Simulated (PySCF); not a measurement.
Constitutional and geometric isomers with formula CH8Si3. Isolated molecules, 0 K electronic values unless said otherwise. One relaxed conformer stands for each flexible species; it need not be the lowest. Strings in code marks are SMILES.

The LUMO from two functionals at the same geometries (PBE0-D3(BJ)/def2-TZVP), both in PySCF: PBE-D3(BJ)/def2-TZVP and PBE0-D3(BJ)/def2-TZVP. 

```tsv
species	PBE-D3(BJ)/def2-TZVP (eV)	PBE0-D3(BJ)/def2-TZVP (eV)
`[SiH3][Si@@H]1C[SiH2]1`	-1.29	-0.49
`[SiH2]=C[SiH2][SiH3]` (Si–C–Si–Si torsion 0°)	-2.51	-1.70
`C[SiH2][SiH]=[SiH2]` (C–Si–Si–Si torsion 2°)	-2.50	-1.80
`C1[SiH2][SiH2][SiH2]1`	-1.66	-0.84
`C[Si](=[SiH2])[SiH3]`	-2.29	-1.58
`C/[SiH]=[SiH]/[SiH3]`	-2.36	-1.65
`[SiH](/[SiH3])=[SiH]/C`	-2.37	-1.67
`[SiH3]C(=[SiH2])[SiH3]`	-2.75	-1.96
```

Over these rows, drawn at random from the members with no instability flagged (it was tested for open shells, ions and some series alone), PBE minus PBE0-D3(BJ): mean -0.76 eV, from -0.82 eV to -0.70 eV.
